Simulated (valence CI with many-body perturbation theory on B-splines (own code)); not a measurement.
# Level structure of Ac LXXXIII

Computed by relativistic CI+MBPT: five valence electrons over a frozen Dirac-Fock core [He], radial functions for each j: 9 s, 9 p, 8 d, 6 f, 3 g, 1 h, with the one-electron correlation potential Σ1, the two-electron term Σ2, the three-electron term Σ3, Breit, model QED; selected CI, second order for the rest (own B-spline code, finite nucleus).

No measured spectrum was set against this ion. As an estimate, large intervals hold to a few tenths of a per cent, small ones and those within an open d or f shell to about a per cent. Among the levels kept, up to 1200 cm⁻¹ of a level comes from second order outside the variational space, and about a tenth of that is noise between levels of different J, which matters for small intervals.

Levels 1 to 45 of 76, with energies above the lowest level, (2s^2 2p1/2^2 2p3/2) J=3/2. "Leading %" is the weight of the configuration and term that name the level; weights of strongly mixed levels are sums over their largest components and can fall short. In the jj column 3d3/2^4 stands for four electrons in 3d with j = 3/2.

```tsv
No.	Configuration	Term	J	E (× 10³ cm⁻¹)	Leading %	Leading jj	Second component
1	2s2 2p3	2P°	3/2	0.00	49	2s^2 2p1/2^2 2p3/2 (100 %)	28 % 2s2 2p3 2D°
2	2s2 2p3	4S°	3/2	27007	56	2s^2 2p1/2 2p3/2^2 (100 %)	44 % 2s2 2p3 2D°
3	2s2 2p3	2D°	5/2	27182	100	2s^2 2p1/2 2p3/2^2 (100 %)	
4	2s2 2p3	2P°	1/2	27774	100	2s^2 2p1/2 2p3/2^2 (100 %)	
5	2s 2p4	4P	5/2	30810	68	2s 2p1/2^2 2p3/2^2 (100 %)	32 % 2s 2p4 2D
6	2s 2p4	2S	1/2	31932	66	2s 2p1/2^2 2p3/2^2 (100 %)	24 % 2s 2p4 4P
7	2s 2p4	2P	3/2	31942	54	2s 2p1/2^2 2p3/2^2 (100 %)	34 % 2s 2p4 2D
8	2s2 2p3	2P°	3/2	54874	50	2s^2 2p3/2^3 (99 %)	28 % 2s2 2p3 2D°
9	2s 2p4	4P	3/2	58134	87	2s 2p1/2 2p3/2^3 (100 %)	9 % 2s 2p4 2D
10	2s 2p4	2D	5/2	58486	68	2s 2p1/2 2p3/2^3 (100 %)	32 % 2s 2p4 4P
11	2s 2p4	2P	1/2	59240	66	2s 2p1/2 2p3/2^3 (100 %)	34 % 2s 2p4 4P
12	2s 2p4	2D	3/2	59277	56	2s 2p1/2 2p3/2^3 (100 %)	42 % 2s 2p4 2P
13	2p5	2P°	3/2	63472	99	2p1/2^2 2p3/2^3 (99 %)	
14	2s 2p4	4P	1/2	86487	42	2s 2p3/2^4 (100 %)	34 % 2s 2p4 2S
15	2p5	2P°	1/2	90812	100	2p1/2 2p3/2^4 (100 %)	
16	2s2 2p2 3s	4P	1/2	102210	45	2s^2 2p1/2^2 3s (100 %)	32 % 2s2 2p2 3s 2S
17	2s2 2p2 3p	2P°	1/2	103370	47	2s^2 2p1/2^2 3p1/2 (100 %)	38 % 2s2 2p2 3p 4D°
18	2s2 2p2 3p	2P°	3/2	111470	36	2s^2 2p1/2^2 3p3/2 (100 %)	19 % 2s2 2p2 3p 4D°
19	2s2 2p2 3d	2D	3/2	112370	44	2s^2 2p1/2^2 3d3/2 (100 %)	32 % 2s2 2p2 3d 4F
20	2s2 2p2 3d	2D	5/2	114390	37	2s^2 2p1/2^2 3d5/2 (100 %)	18 % 2s2 2p2 3d 4D
21	2s2 2p2 3s	4P	3/2	129440	88	2s^2 2p1/2 2p3/2 3s (100 %)	10 % 2s2 2p2 3s 2P
22	2s2 2p2 3s	2P	1/2	129550	67	2s^2 2p1/2 2p3/2 3s (100 %)	33 % 2s2 2p2 3s 4P
23	2s2 2p2 3s	2D	5/2	129590	66	2s^2 2p1/2 2p3/2 3s (100 %)	34 % 2s2 2p2 3s 4P
24	2s2 2p2 3s	2D	3/2	129670	64	2s^2 2p1/2 2p3/2 3s (100 %)	35 % 2s2 2p2 3s 2P
25	2s2 2p2 3p	4P°	1/2	130580	49	2s^2 2p1/2 2p3/2 3p1/2 (100 %)	28 % 2s2 2p2 3p 4D°
26	2s2 2p2 3p	4D°	3/2	130620	54	2s^2 2p1/2 2p3/2 3p1/2 (100 %)	23 % 2s2 2p2 3p 2D°
27	2s2 2p2 3p	2F°	5/2	130720	51	2s^2 2p1/2 2p3/2 3p1/2 (100 %)	30 % 2s2 2p2 3p 2D°
28	2s2 2p2 3p	2P°	3/2	131220	43	2s^2 2p1/2 2p3/2 3p1/2 (99 %)	24 % 2s2 2p2 3p 2D°
29	2s 2p3 3s	4P°	5/2	132840	49	2s 2p1/2^2 2p3/2 3s (100 %)	24 % 2s 2p3 3s 6S°
30	2s 2p3 3s	2P°	3/2	133140	36	2s 2p1/2^2 2p3/2 3s (99 %)	23 % 2s 2p3 3s 4S°
31	2s 2p3 3s	2P°	1/2	133840	43	2s 2p1/2^2 2p3/2 3s (100 %)	29 % 2s 2p3 3s 4D°
32	2s 2p3 3s	2P°	3/2	133950	40	2s 2p1/2^2 2p3/2 3s (100 %)	20 % 2s 2p3 3s 4S°
33	2s 2p3 3p	2D	5/2	134080	27	2s 2p1/2^2 2p3/2 3p1/2 (100 %)	19 % 2s 2p3 3p 4D
34	2s 2p3 3p	4P	3/2	134090	30	2s 2p1/2^2 2p3/2 3p1/2 (100 %)	19 % 2s 2p3 3p 6P
35	2s 2p3 3p	2P	1/2	135000	37	2s 2p1/2^2 2p3/2 3p1/2 (100 %)	19 % 2s 2p3 3p 4P
36	2s 2p3 3p	2D	3/2	135000	36	2s 2p1/2^2 2p3/2 3p1/2 (100 %)	20 % 2s 2p3 3p 4F
37	2s2 2p2 3p	4D°	5/2	138590	52	2s^2 2p1/2 2p3/2 3p3/2 (100 %)	35 % 2s2 2p2 3p 4P°
38	2s2 2p2 3p	2P°	1/2	138620	37	2s^2 2p1/2 2p3/2 3p3/2 (100 %)	30 % 2s2 2p2 3p 4P°
39	2s2 2p2 3p	2D°	3/2	138670	53	2s^2 2p1/2 2p3/2 3p3/2 (100 %)	18 % 2s2 2p2 3p 4P°
40	2s2 2p2 3p	2F°	7/2	138700	66	2s^2 2p1/2 2p3/2 3p3/2 (100 %)	34 % 2s2 2p2 3p 4D°
41	2s2 2p2 3p	4S°	3/2	138940	34	2s^2 2p1/2 2p3/2 3p3/2 (100 %)	28 % 2s2 2p2 3p 2D°
42	2s2 2p2 3p	2D°	5/2	139010	67	2s^2 2p1/2 2p3/2 3p3/2 (100 %)	15 % 2s2 2p2 3p 2F°
43	2s2 2p2 3p	2P°	1/2	139270	88	2s^2 2p1/2 2p3/2 3p3/2 (100 %)	8 % 2s2 2p2 3p 4D°
44	2s2 2p2 3d	4F	5/2	139640	51	2s^2 2p1/2 2p3/2 3d3/2 (100 %)	39 % 2s2 2p2 3d 2F
45	2s2 2p2 3d	4F	3/2	139640	43	2s^2 2p1/2 2p3/2 3d3/2 (100 %)	25 % 2s2 2p2 3d 2P
```

The ionisation energy to 2s2 2p2 3P_0 of the next ion comes out as 24758 eV (NIST: 24760 ± 170 eV (theoretical)). All 76 levels together are meant to be complete up to 145310 × 10³ cm⁻¹.

The run behind this needed 91 s on one thread of AMD EPYC 9R45 (Zen 5). The host was shared with other jobs, which can slow a run.
